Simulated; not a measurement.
Reaction (cleavage of the Ge–Si bond): `NC[SiH2][GeH3]` + `O[SiH2]F` → `F[SiH2][O][GeH3]` + `NC[SiH3]`

Computed with an electronic-structure code on PBE0-D4/def2-TZVP structures; ΔE is electronic, products minus reactants. CCSD(T)/CBS is the MP2 limit (def2-TZVPP, def2-QZVPP) plus CCSD(T) − MP2 in def2-TZVPP, frozen cores. DFT in def2-TZVPP. For Ge outer-core shells are correlated without core-valence functions, which leaves a few kJ/mol of doubt a bond. Scalar relativity is left out up to krypton. Each species was taken in one conformer, which may not be the lowest.

`NC[SiH2][GeH3]`:

Cartesian coordinates in Å:
```
N -0.618 1.843 0.105
C 0.712 1.291 -0.116
Si 0.855 -0.429 0.651
Ge -0.781 -1.895 -0.268
H -0.693 2.782 -0.266
H -1.328 1.285 -0.352
H 1.030 1.245 -1.170
H 1.444 1.923 0.398
H 0.675 -0.358 2.125
H 2.206 -0.988 0.360
H -0.516 -2.142 -1.765
H -0.787 -3.258 0.443
H -2.198 -1.300 -0.145
```

`O[SiH2]F`:

Z-matrix (Å, degrees):
```
Si
F 1 1.596
O 1 1.630 2 111.0
H 1 1.482 2 106.0 3 121.4
H 1 1.474 2 108.2 3 -116.3
H 3 0.958 1 119.1 2 71.8
```

`F[SiH2][O][GeH3]`:

Cartesian coordinates in Å:
```
F -2.064 1.012 0.644
Si -0.538 0.939 1.112
O 0.411 0.537 -0.130
Ge 0.655 -0.901 -1.154
H -0.151 2.284 1.584
H -0.485 -0.087 2.183
H 0.274 -2.143 -0.330
H 2.142 -0.895 -1.522
H -0.244 -0.747 -2.387
```

`NC[SiH3]`:

```xyz
10

N    -1.293   -0.709   -0.342
C    -0.429    0.037    0.566
Si    1.276    0.263   -0.201
H    -1.437   -0.199   -1.204
H    -2.205   -0.869    0.066
H    -0.293   -0.548    1.483
H    -0.822    1.017    0.882
H     1.135    0.911   -1.535
H     1.958   -1.044   -0.379
H     2.111    1.141    0.664
```

CCSD(T)/CBS gives -4.3 kcal/mol.

(1) Another level gave -0.9 kcal/mol. Which?
A. PBE/def2-TZVPP
B. r2SCAN/def2-TZVPP
C. CCSD(T)/def2-TZVPP
D. PBE0/def2-TZVPP

Largest T1 diagnostic among the species: 0.012.

## Answers

(1) A. PBE -0.9, r2SCAN -3.6, PBE0 -2.0, CCSD(T)/def2-TZVPP -5.4 kcal/mol.

From PBE to PBE0 (25 % exact exchange), in def2-TZVPP and without D4, ΔE moves by −1.1 kcal/mol. In def2-TZVPP, CCSD(T) changes the Hartree–Fock value by +6.5 kcal/mol (the triples alone add +0.6 kcal/mol) and MP2 changes it by +6.0 kcal/mol.

CCSD(T)/CBS has its own doubt, a few kJ/mol and more with outer-core shells, so smaller differences from it don't rank the levels.

Wall times of runs on species here (6 to 13 atoms): PBE0-D4/def2-TZVPP single point (4 runs), 1.4 to 4.2 s each; MP2/def2-QZVPP single point (4 runs), 7.5 to 33 s each; PBE0-D4/def2-TZVP relaxation (4 runs), 12 to 48 s each; PBE0-D4/def2-TZVP vibrational analysis (3 runs), 38 to 99 s each; CCSD(T)/def2-TZVPP single point (4 runs), 16 s to 4.7 min each. They ran on 2 to 4 threads of Arm Neoverse V1 or Arm Neoverse V2 (where recorded). Some hosts were shared, and the program was a development build.
